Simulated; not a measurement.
Exchange energies: the exact (Fock) value of the Kohn-Sham orbitals and density-functional approximations, as 100 (|E| - |E exact|)/|E exact|, negative where the magnitude is too small. Species: Rg [Rn] 5f14 6d10 7s1; Be3+ 1s1. Calculated with a radial shooting solver on a logarithmic mesh with Libxc functionals: non-relativistic Kohn-Sham, exchange-only B88, spin-polarised, spherical densities, point nucleus. Every spin shell is full or empty, so the densities are truly spherical. Functionals are evaluated on that one density, not self-consistently.

functional             Rg      Be3+
exact (hartree)  -586.847  -1.24519
LDA                 -3.29    -14.18
PBE                 -0.35     -1.99
PBEsol              -1.59     -6.26
PW86                -0.52     -0.25
WC                  -0.56     -3.96
AM05                -3.15    -10.97
G96                 +0.45     -0.34
EV93                -0.61     +3.82
SCAN                -0.06     +0.05
MS2                 -0.70     +0.07
TASK                -1.62     +0.05

Timing: of two timed runs behind this, the shorter took 0.05 s of wall time and the longer 0.32 s, on one thread (processor not recorded).
